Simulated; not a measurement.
Reactions of C₃H₅FN₂ (`CN(C#N)CF`).

Computed with an electronic-structure code on PBE0-D4/def2-TZVP structures; ΔE is electronic, products minus reactants. CCSD(T)/CBS is the MP2 limit (def2-TZVPP, def2-QZVPP) plus CCSD(T) − MP2 in def2-TZVPP, frozen cores. This one scheme is used for every species, atoms too. For atomizations the MP2-based limit and the directly extrapolated one differ by several kJ/mol either way, and by 10 to 25 for some Ge, Se and Sn compounds, so smaller differences from it don't rank the levels. No spin–orbit coupling; open shells (•) take unrestricted orbitals. Spin–orbit coupling would lower the free atoms: a little for C, F. Elements past krypton have def2 core potentials. For Sn outer-core shells are correlated without core-valence functions, so the limit isn't a true one: a few kJ/mol of doubt a bond, and 10 to 20 or more in all where bonds break to atoms. One conformer a species, not always the lowest.

(1) Order these by ΔE at CCSD(T)/CBS, lowest first. (Estimate.)
A. `CN(C#N)CF` + `[Cl][SnH3]` → `N#[C][SnH2][Cl]` + `CNCF`
B. `CN(C#N)CF` → `FC1=CNCN1`
C. `CN(C#N)CF` + `CBCN` → `CBC(N)C#N` + `CNCF`
D. `CN(C#N)CF` → 3 C• + F• + 5 H• + 2 N•

Largest T1 diagnostic: 0.013, for `N#[C][SnH2][Cl]`.

## Answers

(1) A (-16.8 kcal/mol), C (-9.4 kcal/mol), B (+11.4 kcal/mol), D (+1072.0 kcal/mol).

Wall-clock times of runs on species here (5 to 13 atoms): PBE0-D4/def2-TZVPP single point (7 runs), 1.1 to 3.5 s each; PBE0-D4/def2-TZVP vibrational analysis (6 runs), 15 s to 3.1 min each. They ran on 2 to 4 threads of various AMD EPYC, Arm Neoverse and Intel Xeon processors (where recorded). Some hosts were shared, so the times are rough. The program was a development build.
